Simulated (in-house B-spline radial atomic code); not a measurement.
## Ionising Es⁴⁺ with different functionals

Computed with a radial B-spline atomic code at the basis-set limit: four-component Dirac-Coulomb Hamiltonian, Fermi nucleus of rms radius 5.85048 fm, spin-restricted, spherical fractional occupations for the functionals. The ionisation energy is the difference of two self-consistent energies, [Rn] 5f9 → [Rn] 5f8, without Breit or QED terms; ε is the level of the shell that loses the electron (mean over j). The electron is taken from both j subshells in proportion to 2j + 1, so the result is a j average, not the step between ground levels.

Hybrids are left out here: with spherical fractional occupations of an open shell their exact exchange keeps a self-interaction that integer-occupation calculations don't have.

```csv
method,rung,ΔSCF (eV),-ε(5f) (eV)
LDA VWN5,LDA,58.83,50.13
relativistic LDA,LDA,59.03,50.32
LDA PW92,LDA,?,?
LDA exchange-only,LDA,56.96,48.31
PBE,GGA,58.56,49.86
PBEsol,GGA,58.59,49.89
BLYP,GGA,58.29,49.61
RPBE,GGA,58.51,49.81
PW91,GGA,?,?
BP86,GGA,58.64,49.95
AM05,GGA,58.62,49.91
OLYP,GGA,59.01,50.26
```

Question: What does LDA PW92 give?

Answer: ΔSCF 58.82 eV, and -ε(5f) = 50.12 eV.

Question: What does PW91 give?

Answer: ΔSCF 58.63 eV, and -ε(5f) = 49.94 eV.

Question: How do they compare with the NIST value?

Answer: NIST lists 54 eV ± 1.9 (tabulated theory, ground level to ground level). Errors run from +2.86 to +4.93 eV. The correlated functionals all miss on the same side by more than they spread, so the cause is common to them (Breit-QED terms, spin polarisation, the choice among j levels, multiplet and fine-structure energies, or a listed next ion that isn't the cheapest removal here) and closeness doesn't rank the functionals.

Run times: 12 timed runs behind this took 2.7 to 3 s of wall time each (median 2.8 s), on one thread (processor not recorded).
